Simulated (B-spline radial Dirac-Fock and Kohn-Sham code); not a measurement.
Electron momentum distribution of Fr⁷⁴⁺: Compton profiles

System: Fr⁷⁴⁺, [Ne] 3s2 3p1.

Input file task.json (cfg lists n, l and occupation; rrms is the nuclear radius in fm):

```json
{"items": [{
  "Z": 87,
  "q": 74,
  "cfg": [[1, 0, 2], [2, 0, 2], [2, 1, 6], [3, 0, 2], [3, 1, 1]],
  "A": 223,
  "rrms": 5.6951,
  "do": ["scatter"],
  "s": [0.0, 0.05, 0.1, 0.15, 0.2, 0.25, 0.3, 0.35, 0.4, 0.45, 0.5, 0.6, 0.7, 0.8, 0.9, 1.0, 1.1, 1.2, 1.4, 1.6, 1.8, 2.0, 2.5, 3.0, 3.5, 4.0, 5.0, 6.0],
  "pz": [0, 0.1, 0.2, 0.3, 0.4, 0.5, 0.6, 0.8, 1.0, 1.2, 1.4, 1.6, 1.8, 2.0, 2.5, 3.0, 4.0, 5.0, 7.0, 10.0, 15.0, 20.0, 30.0, 40.0, 60.0, 100.0],
  "hv_scatter": [2000, 5000, 8047.8, 10000, 17479.3, 20000, 100000, 500000]
}]}
```

Command: `python xray_run.py task.json out`

These are calculated numbers from a B-spline atomic structure program; the model is the impulse approximation on relativistic Hartree-Fock (Dirac-Fock) wave functions, averaged over the configuration. pz is in atomic units of momentum; subshell profiles are per electron, for a selection of subshells; open shells are spread over both j values by their weights.

| pz | J total | J 1s1/2 | J 3s1/2 | J 3p3/2 |
| --- | --- | --- | --- | --- |
| 0 | 0.3115 | 0.00809 | 0.0563 | 0.0358 |
| 0.6 | 0.3108 | 0.00809 | 0.0560 | 0.0358 |
| 0.8 | 0.3102 | 0.00809 | 0.0557 | 0.0358 |
| 1 | 0.3095 | 0.00808 | 0.0554 | 0.0358 |
| 1.2 | 0.3086 | 0.00808 | 0.0550 | 0.0358 |
| 1.4 | 0.3076 | 0.00808 | 0.0545 | 0.0358 |
| 1.6 | 0.3064 | 0.00808 | 0.0540 | 0.0357 |
| 1.8 | 0.3051 | 0.00808 | 0.0534 | 0.0357 |
| 2 | 0.3037 | 0.00808 | 0.0528 | 0.0357 |
| 2.5 | 0.2995 | 0.00807 | 0.0509 | 0.0357 |
| 3 | 0.2944 | 0.00806 | 0.0487 | 0.0356 |
| 4 | 0.2825 | 0.00805 | 0.0436 | 0.0351 |
| 5 | 0.2685 | 0.00802 | 0.0378 | 0.0344 |
| 7 | 0.2378 | 0.00796 | 0.0261 | 0.0314 |
| 10 | 0.1949 | 0.00784 | 0.0128 | 0.0237 |
| 15 | 0.1467 | 0.00754 | 0.00548 | 0.00994 |
| 20 | 0.1161 | 0.00715 | 0.00516 | 0.00333 |
| 30 | 0.06795 | 0.00619 | 0.00234 | 0.00197 |
| 40 | 0.03815 | 0.00514 | 0.000514 | 0.00143 |
| 60 | 0.01462 | 0.00325 | 0.000178 | 0.000355 |
| 100 | 0.003703 | 0.00117 | 8.78e-05 | 2.32e-05 |

J(0) = 0.3115. The 3s1/2 subshell gives the largest part, 36 %.

Mean momentum ⟨p⟩ by subshell (a.u.): 1s1/2 100, 2s1/2 36.4, 2p1/2 47.1, 2p3/2 39.3, 3s1/2 20.1, 3p1/2 23.7, 3p3/2 21.4.
